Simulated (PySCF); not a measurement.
## Ionisation energy of Es⁶²⁺ by level of theory

Es⁶²⁺ [Kr] 4d1 [4d3/2^1, M_J = 3/2] → Es⁶³⁺ [Kr], as a difference of total energies. All numbers are calculated (PySCF 2.14, the two-component X2C-1e Hamiltonian, in an even-tempered Gaussian basis (16 s from 11 bohr⁻², ratio 2.8; 14 p from 15 bohr⁻², ratio 2.8; 9 d from 15 bohr⁻², ratio 2.8; 3 f from 52 bohr⁻², ratio 3)). Correlated levels: [Ar] 3d10 frozen; the 90 highest virtual spinors dropped. "Screened" scales the spin-orbit matrix elements by Boettger's factors to mimic the two-electron term; Breit and QED terms are absent.

```tsv
method	ionisation energy (eV)
GHF (spin-free)	4066.4
GMP2 (spin-free)	4066.1
GHF (screened spin-orbit)	4118.6
GMP2 (screened spin-orbit)	4118.5
```

Breit and QED terms and the two-electron picture change are absent.

The spin-free rows lack the spin-orbit shift.

For comparison: 4120 ± 15 eV (theoretical estimate listed by NIST; NIST Atomic Spectra Database, ionization energies).
